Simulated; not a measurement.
Input (B3LYP-D3(BJ)/def2-TZVP):

Input:
```yaml
crystal:
  periodic: [false, false, false]
  atoms:
    - {symbol: O, position_ang: [-1.48155073, 0.48134568, -0.00035112]}
    - {symbol: Se, position_ang: [0.01684517, -0.26910385, -0.00013139]}
    - {symbol: O, position_ang: [1.40995878, 0.66234566, 0.00090951]}
basis:
  gaussian:
    orbitals: def2-TZVP
hamiltonian:
  xc: b3lyp
  dispersion: d3bj
magnetization: {spin_polarized: true, initial_magnetization: 2}
phonons: {temperatures: {t_min: 298.15, t_max: 298.15, t_step: 100}}
```

Output:

```
Functional definition: B3LYP
integrals: 0.03 GiB planned
711 factors; their error is unknown
mean field: 0.47 GiB planned
mean field evaluation 1: about -69432.1008 eV, gradient 5.3e1 eV
mean field evaluation 2: about -69385.7962 eV, gradient 1.2e2 eV
mean field evaluation 4: about -69441.9757 eV, gradient 3.1e0 eV
mean field evaluation 8: about -69442.3514 eV, gradient 2.5e-1 eV
mean field evaluation 16: about -69442.3515 eV, gradient 2.2e-5 eV
mean field evaluation 32: about -69441.8787 eV, gradient 7.2e0 eV
mean field -69442.35151470 eV, -2551.9593484487 hartree, gradient 4.1e-6 eV, S^2 2.022359; 2 other end points of the search recorded, 0 dependent functions left out
the calculation of the forces begins
reference -69442.35169713 eV, -2551.9593551530 hartree; 26, 24 occupied and 84, 86 virtual orbitals, 711 factors
these checks for a lower state are left out or cut short: stability, starts, cluster_reference, orbital_swaps, neighbouring_geometries, increment
integrals: 0.03 GiB planned
711 factors; their error is unknown
mean field: 0.47 GiB planned
mean field -69442.35150164 eV, -2551.9593479688 hartree, gradient 1.9e-6 eV, S^2 2.022434; 0 other end points of the search recorded, 0 dependent functions left out
the calculation of the forces begins
reference -69442.35168409 eV, -2551.9593546738 hartree; 26, 24 occupied and 84, 86 virtual orbitals, 711 factors
these checks for a lower state are left out or cut short: stability, starts, cluster_reference, orbital_swaps, neighbouring_geometries, increment
integrals: 0.03 GiB planned
711 factors; their error is unknown
mean field: 0.47 GiB planned
mean field -69442.35150182 eV, -2551.9593479754 hartree, gradient 2.4e-6 eV, S^2 2.022281; 0 other end points of the search recorded, 0 dependent functions left out
the calculation of the forces begins
reference -69442.35168424 eV, -2551.9593546791 hartree; 26, 24 occupied and 84, 86 virtual orbitals, 711 factors
these checks for a lower state are left out or cut short: stability, starts, cluster_reference, orbital_swaps, neighbouring_geometries, increment
integrals: 0.03 GiB planned
711 factors; their error is unknown
mean field: 0.47 GiB planned
mean field -69442.35148095 eV, -2551.9593472084 hartree, gradient 2.4e-6 eV, S^2 2.022300; 0 other end points of the search recorded, 0 dependent functions left out
the calculation of the forces begins
reference -69442.35166337 eV, -2551.9593539123 hartree; 26, 24 occupied and 84, 86 virtual orbitals, 711 factors
these checks for a lower state are left out or cut short: stability, starts, cluster_reference, orbital_swaps, neighbouring_geometries, increment
integrals: 0.03 GiB planned
711 factors; their error is unknown
mean field: 0.47 GiB planned
mean field evaluation 64: about -69442.3515 eV, gradient 2.2e-6 eV
mean field -69442.35150508 eV, -2551.9593480954 hartree, gradient 2.3e-6 eV, S^2 2.022412; 0 other end points of the search recorded, 0 dependent functions left out
the calculation of the forces begins
reference -69442.35168753 eV, -2551.9593548003 hartree; 26, 24 occupied and 84, 86 virtual orbitals, 711 factors
these checks for a lower state are left out or cut short: stability, starts, cluster_reference, orbital_swaps, neighbouring_geometries, increment
integrals: 0.03 GiB planned
711 factors; their error is unknown
mean field: 0.47 GiB planned
mean field -69442.35149833 eV, -2551.9593478473 hartree, gradient 9.0e-7 eV, S^2 2.022446; 0 other end points of the search recorded, 0 dependent functions left out
the calculation of the forces begins
reference -69442.35168079 eV, -2551.9593545525 hartree; 26, 24 occupied and 84, 86 virtual orbitals, 711 factors
these checks for a lower state are left out or cut short: stability, starts, cluster_reference, orbital_swaps, neighbouring_geometries, increment
integrals: 0.03 GiB planned
711 factors; their error is unknown
mean field: 0.47 GiB planned
mean field -69442.35149429 eV, -2551.9593476988 hartree, gradient 1.5e-6 eV, S^2 2.022258; 0 other end points of the search recorded, 0 dependent functions left out
the calculation of the forces begins
reference -69442.35167671 eV, -2551.9593544024 hartree; 26, 24 occupied and 84, 86 virtual orbitals, 711 factors
WARN: phonons: modes at or below zero, which the zero-point energy, F, S and C_V leave out: 1, the lowest at -202.90 cm⁻¹ …
Total energy: -69442.42646733 eV, -2551.9621029072 hartree
Atom 0 at    -1.481551     0.481346    -0.000351 Å, force    -0.000026     0.000013    -0.000000 eV/Å
Atom 1 at     0.016845    -0.269104    -0.000131 Å, force     0.000002    -0.000030    -0.000000 eV/Å
Atom 2 at     1.409959     0.662346     0.000910 Å, force     0.000024     0.000016     0.000000 eV/Å
Dipole moment:     0.024193    -0.386481    -0.000189 e Å
Vibrations: -202.90 271.94 800.67 cm⁻¹, zero-point energy 0.066493 eV
```
